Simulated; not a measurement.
MoCp2(C2H4) (C₁₂H₁₄Mo), relaxed as a singlet with RKS PBE-D4/def2-SVP, starting from the GFN2-xTB geometry. Force threshold 0.03 eV/Å.

In the def2 sets Mo takes a core potential; there is no spin–orbit coupling. The relaxation made no stability test and no search for a lower SCF solution.

Start:

```tsv
atom	x (Å)	y (Å)	z (Å)
Mo1	0.002	-0.007	0.011
C2	0.856	1.729	-1.155
C3	1.942	1.040	-0.555
C4	1.778	1.173	0.847
C5	0.646	2.018	1.098
C6	0.086	2.352	-0.126
H7	0.776	1.961	-2.212
H8	2.800	0.633	-1.064
H9	2.538	0.943	1.590
H10	0.350	2.400	2.065
H11	-0.752	3.013	-0.286
C12	-1.620	-1.608	-0.195
C13	-0.664	-1.947	-1.210
C14	-0.599	-0.886	-2.101
C15	-1.510	0.123	-1.665
C16	-2.188	-0.347	-0.510
H17	-2.045	-2.328	0.501
H18	-0.161	-2.898	-1.307
H19	-0.006	-0.844	-3.003
H20	-1.815	0.978	-2.258
H21	-3.061	0.093	-0.058
C22	0.869	-1.529	1.370
C23	-0.076	-0.743	2.100
H24	0.609	-2.567	1.184
H25	1.918	-1.436	1.633
H26	0.318	-0.089	2.874
H27	-0.990	-1.226	2.433
```

(1) Estimate the energy that the relaxation releases and the steps that it takes.

(2) Does the start keep its bonding and symmetry?

(3) Predict the relaxed structure.

## Answers

(1) 11.5 kcal/mol, in 18 steps; 41 s on 2 threads of AMD EPYC 7R13 on a shared host and a share (18 GiB) of an NVIDIA H100 80GB HBM3. The force fell under the threshold at step 13, but the optimiser went on and released 0.004 eV more. No frequencies were taken in this run, so the end may be a saddle point.

(2) By distances, no bond broke or formed. The bond that changes most is Mo1–C14, from 2.37 to 2.29 Å (atoms count from 1). A close non-bonded pair moves further: H7–H20, from 2.77 to 2.13 Å. Point group C2 at the start, C2 at the end, both within 0.05 Å.

(3) 
```xyz
27

Mo   -0.008    0.021   -0.033
C     0.547    1.954   -1.043
C     1.773    1.223   -0.799
C     1.922    1.159    0.621
C     0.805    1.814    1.241
C    -0.067    2.298    0.222
H     0.182    2.259   -2.028
H     2.504    0.892   -1.545
H     2.754    0.684    1.150
H     0.642    1.922    2.318
H    -0.974    2.894    0.374
C    -1.830   -1.426   -0.214
C    -0.735   -2.022   -0.926
C    -0.339   -1.145   -1.977
C    -1.231   -0.006   -1.921
C    -2.145   -0.166   -0.809
H    -2.343   -1.865    0.648
H    -0.272   -2.988   -0.698
H     0.427   -1.344   -2.736
H    -1.259    0.813   -2.646
H    -2.988    0.484   -0.547
C     0.945   -1.459    1.377
C    -0.148   -0.802    2.062
H     0.837   -2.516    1.090
H     1.981   -1.229    1.673
H     0.081   -0.080    2.861
H    -1.062   -1.373    2.288
```
Bond lengths: 12 × C–Mo 2.25 to 2.34 Å; 11 × C–C 1.43 to 1.45 Å; 14 × C–H 1.09 to 1.10 Å.
